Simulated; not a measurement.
Problem. Charge is removed step by step from the 3d up level of neutral scandium, starting from [Ar] 3d(up 1, down 0) 4s2. Code: a radial shooting solver on a logarithmic mesh with Libxc functionals. Model: scalar-relativistic Kohn-Sham, PBEsol, spin-polarised, spherical densities, point nucleus. At the starting occupation the eigenvalue is -3.536 eV. Estimate the energy to remove one whole electron from this level, the eigenvalue at the end, and how far E(n) bends from a straight line.

Solution. Delta-SCF 8.569 eV; final eigenvalue -14.207 eV; the deviation from the straight line is -1.338 eV at 0.5 electron removed, the largest on the grid computed. Slater's transition state (half an electron removed) gives 8.418 eV. Integrating minus the eigenvalue over the occupation (Janak's theorem) gives 8.568 eV. In this scalar-relativistic scheme the density is built from large components alone, so the theorem holds only approximately. The mean slope of the eigenvalue, de/dn, is 10.7 eV per electron.

Cost: 11 timed runs behind this needed 0.13 to 0.15 s of wall time each (median 0.14 s), on one thread (processor not recorded).
